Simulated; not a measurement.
The same group exchange along the group B, Al, Ga, In.

Calculated with an electronic-structure code (gas phase, PBE0-D4/def2-TZVP geometries, no zero-point term in ΔE). CBS: MP2 limit from def2 TZ/QZ plus the TZ coupled-cluster correction, frozen cores. This one scheme is used for every species. DFT in def2-TZVPP. Elements past krypton have def2 core potentials. For Ga, In outer-core shells are correlated without core-valence functions, which leaves a few kJ/mol of doubt a bond. Scalar relativity is left out up to krypton. Each species was taken in one conformer, which may not be the lowest.

```tsv
reaction	ωB97M-V (kcal/mol)	ωB97X-V (kcal/mol)	CCSD(T)/CBS(def2) (kcal/mol)
`COB(S)S` + `CCNCF` → `COB(F)S` + `CCNCS`	-16.9	-16.1	-17.4
`C[O][Al]([SH])[SH]` + `CCNCF` → `C[O][Al]([F])[SH]` + `CCNCS`	-15.5	-15.0	-17.5
`C[O][Ga]([SH])[SH]` + `CCNCF` → `C[O][Ga]([F])[SH]` + `CCNCS`	2.5	2.2	1.7
`C[O][In]([SH])[SH]` + `CCNCF` → `C[O][In]([F])[SH]` + `CCNCS`	9.1	8.6	7.8
```

Largest T1 diagnostic: 0.016, for `C[O][In]([F])[SH]`.

Wall times of runs on species here: PBE0-D4/def2-TZVP vibrational analysis (4 runs), 81 s to 3.9 min each. They ran on 2 to 4 threads of various AMD EPYC, Arm Neoverse and Intel Xeon processors (where recorded), plus one NVIDIA H100 GPU for one of the runs. Some shared hosts and GPUs; development build.
